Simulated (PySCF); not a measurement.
Match the calculated data to a structure.

All candidates are C4H4O3Si.

* 13C NMR: chemical shifts (computed TMS as zero) by class: 222.4 (1 C), 196.5 (1 C), 164.3 (1 C), 149.0 (1 C) ppm [GIAO PBE0/pcSseg-1]
* NMR, other nuclei: isotropic shieldings of nuclei other than C and H, by class: -412 (1 O), -100 (1 O), 55 (1 O), 376 (1 Si) ppm [GIAO PBE0/pcSseg-1]
* 1H NMR: chemical shifts (computed TMS as zero) by class: 8.28 (1 H), 6.67 (1 H), 5.35 (2 H) ppm [GIAO PBE0/pcSseg-1]
* Dipole: 4.30 D [CAM-B3LYP/def2-SVPD]
* Rotational structure: rotational constants A, B, C: 4.395, 1.206, 0.957 GHz [GFN2-xTB]
* Triplet: lowest triplet excitation (Tamm–Dancoff): 2.79 eV [TDA CAM-B3LYP/def2-SVPD]
* Polarisability: 80.3 au [CAM-B3LYP/def2-SVPD]
* UV, first state: lowest singlet excitation: 3.26 eV (380 nm, f = 0.001) [TDDFT CAM-B3LYP/def2-SVPD]

Electronic properties: PySCF, gas phase, density fitting. Levels stand in brackets. One conformer (not necessarily the lowest) at the GFN2-xTB geometry, without solvent, vibrations or thermal averaging. Each NMR value is the plain mean over a class of atoms that symmetry, rotation or inversion makes alike.

Task: Which candidate is it?
A. `C#C[Si@@H]1OCC(=O)O1`
B. `O=COC1=CC(=O)[SiH2]1`
C. `O=c1cc(O[SiH3])c1=O`
D. `O=C(O)C1=C[SiH2]C1=O`

Result: B. It is `O=COC1=CC(=O)[SiH2]1`. Numbering: `[O:1]=[CH:2][O:3][C:4]1=[CH:5][C:6](=[O:7])[SiH2:8]1`. Its formula, C4H4O3Si, gives 4 degrees of unsaturation: 1 ring and 3 π bonds in the structure found. 4 carbons fall into 4 classes; from least to most shielded: carbonyl carbon [C6] (222.4 ppm), vinylic carbon bearing oxygen [C4] (196.5 ppm), ester carbonyl carbon [C2] (164.3 ppm), alkene CH carbon [C5] (149.0 ppm). Hydrogen classes from least to most shielded: 1 H on an ester carbonyl carbon, C2 (8.28 ppm), 1 H on an alkene CH carbon, C5 (6.67 ppm), 2 H on an SiH2 silicon, Si8 (5.35 ppm). The other shieldings belong to: -412 ppm, carbonyl oxygen [O7]; -100 ppm, ester carbonyl oxygen [O1]; 55 ppm, ester single-bonded oxygen [O3]; 376 ppm, SiH2 silicon [Si8]. S1 is mainly HOMO→LUMO (weight 0.79); the largest Löwdin shares of the orbital it empties are 0.48 on the carbonyl oxygen, 0.19 on the carbonyl carbon, 0.14 on the SiH2 silicon and 0.10 on the alkene CH carbon, of the orbital it fills 0.20 on the ester carbonyl carbon, 0.19 on the vinylic carbon bearing oxygen, 0.12 on the carbonyl oxygen and 0.12 on the ester carbonyl oxygen. The optimised geometry has point group Cs and is an asymmetric top.

The others, at the same levels:
- `O=c1cc(O[SiH3])c1=O` fails: its computed 13C shifts are 210.8 (1 C), 207.3 (1 C), 195.1 (1 C), 183.3 (1 C) ppm, 1H shifts are 9.13 (1 H), 5.32 (3 H) ppm and lowest singlet excitation is 3.44 eV (361 nm, f = 0.000) (against 3.26 eV).
- `C#C[Si@@H]1OCC(=O)O1` fails: its computed 13C shifts are 174.4 (1 C), 102.6 (1 C), 85.9 (1 C), 66.0 (1 C) ppm, 1H shifts are 5.13 (1 H), 4.50 (1 H), 4.43 (1 H), 2.01 (1 H) ppm and lowest singlet excitation is 5.79 eV (214 nm, f = 0.000) (against 3.26 eV).
- `O=C(O)C1=C[SiH2]C1=O` fails: its computed 13C shifts are 213.5 (1 C), 199.0 (1 C), 173.0 (1 C), 164.6 (1 C) ppm, 1H shifts are 10.23 (1 H), 6.67 (1 H), 5.27 (2 H) ppm and rotational constant A is 3.263 GHz (against 4.395 GHz).

Each candidate is one conformer, not necessarily the lowest. Dipoles, sizes and rotational constants follow the conformer. The torsions of the flexible species, by atom-mapped SMILES:
- `[O:1]=[CH:2][O:3][C:4]1=[CH:5][C:6](=[O:7])[SiH2:8]1`: O1–C2–O3–C4 0°, C2–O3–C4–C5 180°
- `[O:1]=[c:2]1[cH:3][c:4]([O:5][SiH3:6])[c:7]1=[O:8]`: C3–C4–O5–Si6 180°
- `[O:1]=[C:2]([OH:3])[C:4]1=[CH:5][SiH2:6][C:7]1=[O:8]`: O1–C2–C4–C5 0°, H–O3–C2–O1 0°

Wall-clock times with 12 atoms in the input: PBE0/pcSseg-1 NMR shielding (4 runs), 40 to 67 s each; TDDFT CAM-B3LYP/def2-SVPD (4 runs), 74 s to 2.1 min each. They ran on one thread of Arm Neoverse N1 or Intel Xeon at 2.5 GHz. The times give a sense of scale, and aren't a controlled comparison. The hosts were shared, so the times are rough.
